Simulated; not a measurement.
Reaction (redistribution): `C=C[Se][GeH3]` + `NB[SiH2][SiH3]` → `[SiH3][Se][GeH3]` + `C=C[SiH2]BN`

Computed with an electronic-structure code on PBE0-D4/def2-TZVP structures; ΔE is electronic, products minus reactants. CCSD(T)/CBS adds triple-zeta CCSD(T) − MP2 to the extrapolated MP2 energy (def2 sets, frozen cores). Functionals use def2-TZVPP. For Ge, Se outer-core shells are correlated without core-valence functions, which leaves a few kJ/mol of doubt a bond. Scalar relativity is left out up to krypton. Each species was taken in one conformer, which may not be the lowest.

CCSD(T)/CBS gives -94.8 kJ/mol.

**Question.** Another level gave -91.4 kJ/mol. Which?
A. HF/def2-TZVPP
B. CCSD/def2-TZVPP
C. PBE/def2-TZVPP
D. r2SCAN/def2-TZVPP

**Answer.** B. CCSD/def2-TZVPP -91.4, r2SCAN -85.6, PBE -74.4, HF/def2-TZVPP -107.4 kJ/mol.

Largest T1 diagnostic among the species: 0.014.

From PBE to PBE0 (25 % exact exchange), in def2-TZVPP and without D4, ΔE moves by −8.8 kJ/mol. In def2-TZVPP, CCSD(T) changes the Hartree–Fock value by +18.7 kJ/mol (the triples alone add +2.7 kJ/mol) and MP2 changes it by +12.2 kJ/mol.

CCSD(T)/CBS has its own doubt, a few kJ/mol and more with outer-core shells, so smaller differences from it don't rank the levels.

Wall times of runs on species here (9 to 13 atoms): PBE0-D4/def2-TZVPP single point (4 runs), 1.5 to 4.2 s each; PBE0-D4/def2-TZVP vibrational analysis (2 runs), 96 s to 3.2 min each. They ran on 4 threads of various Arm Neoverse and Intel Xeon processors (where recorded). Some hosts were shared, so the times are rough. The program was a development build.
